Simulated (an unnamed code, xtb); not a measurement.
One start relaxed at several levels (xtb for GFN2-xTB, else the unnamed code in def2-TZVP with def2 ECPs; the unnamed code runs restricted): [WO2F]+, start shape: T-shaped, trans O/O.

```xyz
4

W      0.0290    -0.4041     0.3709
O      0.6652     0.9445     1.7905
O     -0.6072    -1.7527    -1.0486
F     -0.0870     1.2123    -1.1128
```
Charge +1, spin multiplicity 1.

The start has about C2v symmetry, which a relaxation tends to keep; saddle points are then followed down their imaginary modes, and whether a run stops on one can hang on numerical noise. Bonds are judged by distance (1.2 times the sum of covalent radii, 1.32 for bridging hydrogen, 1.5 where pieces are held stiffly; atoms across a flat four-ring of two O, N, S or halogen bridges, and doubly bridged s-block atoms, are not joined).

| level | first stationary point | lowering from it (kcal/mol) | final structure | point group | F–W bonds (Å) | O–W bonds (Å) | lowest mode (cm⁻¹) | rough cost (core-s, shared machine) |
|---|---|---|---|---|---|---|---|---|
| GFN2-xTB | minimum | 0.0 | same bonds, pyramidal, angles summing to 325° | Cs | 1.827 | 1.741 | 157 | - |
| PBE0-D3(BJ) | first-order saddle, 220i cm⁻¹ | 18.5 | same bonds, pyramidal, angles summing to 315° | Cs | 1.807 | 1.667 | 252 | 100 |

Spin–orbit coupling is left out, which matters for heavy atoms.
GFN2-xTB: The run left the plane of its flat start without a push: numerical noise or an electronic solution of lower symmetry broke it.
